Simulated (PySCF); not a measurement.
Highest harmonic wavenumber (cm⁻¹) of eight molecules of H, C, N, O, S and their like: PBE-D3(BJ) beside B3LYP-D3(BJ), computed with PySCF for isolated molecules in the bases named; differences from unrounded values. The eight are the first of their class met in an unordered collection, after screening for sound electronic states; none was chosen by its value. Each level has its own optimised geometry.

| molecule | basis | B3LYP-D3(BJ) |
|---|---|---|
| thiourea (CH4N2S), SMILES NC(N)=S | def2-SVP | 3697 |
| sulfur dioxide (O₂S), SMILES O=S=O | def2-TZVP | 1376 |
| dimethylamine (C2H7N), SMILES N(C)C | def2-TZVP | 3515 |
| H4P2, SMILES PP | def2-TZVP | 2385 |
| C₃H₆O, SMILES C=COC | def2-SVP | 3268 |
| 3-ethenylthietane (C5H8S), SMILES C=CC1CSC1 | def2-SVP | 3227 |
| C₄H₆O, SMILES C1C(C1)C=O | def2-SVP | 3235 |
| 2-ethenoxypropane (C5H10O), SMILES O(C(C)C)C=C | def2-SVP | 3266 |

Estimate the PBE-D3(BJ) values and say how PBE-D3(BJ) differs from B3LYP-D3(BJ) over the set. (Estimate from the structure and the level; the computed values follow.)


```csv
molecule,PBE-D3(BJ),difference
"thiourea (CH4N2S), SMILES NC(N)=S",3612,-85
"sulfur dioxide (O₂S), SMILES O=S=O",1308,-68
"dimethylamine (C2H7N), SMILES N(C)C",3430,-85
"H4P2, SMILES PP",2325,-60
"C₃H₆O, SMILES C=COC",3213,-56
"3-ethenylthietane (C5H8S), SMILES C=CC1CSC1",3167,-60
"C₄H₆O, SMILES C1C(C1)C=O",3174,-61
"2-ethenoxypropane (C5H10O), SMILES O(C(C)C)C=C",3210,-56
```
PBE-D3(BJ) lies below B3LYP-D3(BJ) in 8 and above it in 0 of the eight; the mean signed difference is -66 and the largest -85 cm⁻¹.
